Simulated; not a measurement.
`CN([SiH3])[SiH2]Cl` → `CN[SiH3]` + `[SiH]Cl`  (silylene formation by 1,1-elimination)

Isolated molecules relaxed with PBE0-D4/def2-TZVP; ΔE leaves out vibrations. CCSD(T)/CBS adds triple-zeta CCSD(T) − MP2 to the extrapolated MP2 energy (def2 sets, frozen cores). This one scheme is used for every species. DFT in def2-TZVPP. One conformer a species, not always the lowest.

```
             level  ΔE (kJ/mol)
           ωB97X-V        278.1
               PBE        243.6
           LC-ωPBE        279.4
RPA@PBE/def2-TZVPP        249.1
      MP2/def2-SVP        278.1
    MP2/def2-TZVPP        288.5
SCS-MP2/def2-TZVPP        276.0
      HF/CBS(def2)        255.0
```

What does CCSD(T)/CBS give? (Best estimate.)

Computed: +271.7 kJ/mol. The listed levels differ from it by 6.4, -28.1, 7.7, -22.6, 6.4, 16.8, 4.3, -16.7 kJ/mol.

Largest T1 diagnostic among the species: 0.013.

From BLYP to BHLYP (50 % exact exchange), in def2-TZVPP and without D4, ΔE moves by +40.9 kJ/mol. Leaving LDA and LC-ωPBE aside and taking each functional with its dispersion term where it has one, the values, not all of them listed here, spread over 40.8 kJ/mol, from BLYP-D4 to r2SCAN0-D4. LDA lies +40.2 kJ/mol from PBE without D4. At CCSD(T), def2-SVP lies −17.0 kJ/mol from the extrapolated value and def2-TZVPP −4.9 kJ/mol.

CCSD(T)/CBS has its own doubt, a few kJ/mol and more with outer-core shells, so smaller differences from it don't rank the levels.

Wall times of runs on species here (3 to 13 atoms): BLYP-D4/def2-TZVPP single point (3 runs), 1.1 to 3 s each on 2 to 4 threads; LC-wPBE/def2-TZVPP single point, 2.2 s on 2 threads; wB97X-V/def2-TZVPP single point (3 runs), 2.5 to 12 s each on 2 to 4 threads; PBE0-D4/def2-TZVP vibrational analysis (3 runs), 11 s to 2.8 min each on 2 to 4 threads. The processor was AMD EPYC 9R45 (where recorded). Some hosts were shared, so the times are rough. The program was a development build.
